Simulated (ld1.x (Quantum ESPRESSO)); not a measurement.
## Ranking TM potentials for astatine (At)

All share these settings but for the change named:

astatine, norm-conserving Troullier–Martins (Kleinman–Bylander form), made with ld1.x (Quantum ESPRESSO) 7.5 (LDA (PZ), scalar-relativistic). Core [Xe] 4f14, reference 5d10 6s2 6p3 (charge +2). Waves: 6s (bound): rc 1.40 bohr; 5d (bound): rc 1.35 bohr; 6p (bound): rc 2.10 bohr. Local part: the p channel. Core correction: a·sin(br)/r model core inside 0.75 bohr.

Test errors are all-electron minus pseudo excitation energies from the reference, over 5d10 6s2 6p5; 5d10 6s2 6p4; 5d10 6s2 6p2; 5d9 6s2 6p5; 5d10 6s1 6p6; 5d10 6s2 6p5.3; 5d9 6s2 6p6. None of these files shows a bound ghost.

The base gives 424.9 meV.

Of 6 variants that were run, those that failed, showed a ghost or another fault, or gave nearly equal values are left out.

A variant can come out equal or close to the base, since the largest error may sit in a test that the change hardly touches while other tests move.

**Question.** Rank these variants by their largest absolute test error, smallest first.
A. wave 5d (bound): rc 1.35 bohr becomes 5d (bound): rc 0.98 bohr
B. wave 6p (bound): rc 2.10 bohr becomes 6p (bound): rc 3.22 bohr
C. all radii but the core radius scaled by about 0.90 (s 1.26, p 1.90, d 1.22 bohr)

**Answer.** B (179.8 meV), C (353.8 meV), A (419.5 meV).

Timing: 4 timed runs behind this took 2.1 to 2.3 s of wall time each, on one thread (processor not recorded).
